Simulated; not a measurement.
Calculated with an electronic-structure code (gas phase, PBE0-D4/def2-TZVP geometries, no zero-point term in ΔE). CCSD(T)/CBS is the MP2 limit (def2-TZVPP, def2-QZVPP) plus CCSD(T) − MP2 in def2-TZVPP, frozen cores. DFT in def2-TZVPP. B3LYP here is the variant with VWN-RPA as its local correlation; programs differ in this. Scalar relativity is left out up to krypton. Each species was taken in one conformer, which may not be the lowest.

Reaction (formal exchange of groups at a B–Si bond): `C[SiH2][BH][ZnH]` + `C=CSC` → `C[BH][ZnH]` + `C=CS[SiH2]C`

Problem. Is it downhill or uphill in electronic energy at CCSD(T)/CBS, and by how much? (Estimate.)

Solution. Computed: Downhill: ΔE = -118.0 kJ/mol.

Problem. What do these levels give: PBE-D4, r2SCAN-D4, PBE0-D4, ωB97X-V, B3LYP, HF/def2-TZVPP, CCSD/def2-TZVPP, CCSD(T)/def2-TZVPP, HF/def2-QZVPP, MP2/def2-QZVPP, MP2/CBS(def2), CCSD/CBS(def2)? (An estimate is asked.)

Solution. The program gave: PBE-D4 -111.5, r2SCAN-D4 -118.2, PBE0-D4 -115.2, ωB97X-V -116.0, B3LYP -116.0, HF/def2-TZVPP -119.1, CCSD/def2-TZVPP -116.1, CCSD(T)/def2-TZVPP -116.0, HF/def2-QZVPP -119.1, MP2/def2-QZVPP -127.1, MP2/CBS(def2) -128.0, CCSD/CBS(def2) -118.1 kJ/mol.

Largest T1 diagnostic among the species: 0.014.

From PBE to PBE0 (25 % exact exchange), in def2-TZVPP and without D4, ΔE moves by −3.8 kJ/mol.

Wall-clock times of runs on species here (8 to 13 atoms): PBE-D4/def2-TZVPP single point (4 runs), 2.7 to 3.3 s each; PBE0-D4/def2-TZVP vibrational analysis (3 runs), 1.7 to 3.3 min each. They ran on 2 to 4 threads of Arm Neoverse V1 or Arm Neoverse V2 (where recorded). Some hosts were shared with other jobs. The program was a development build.
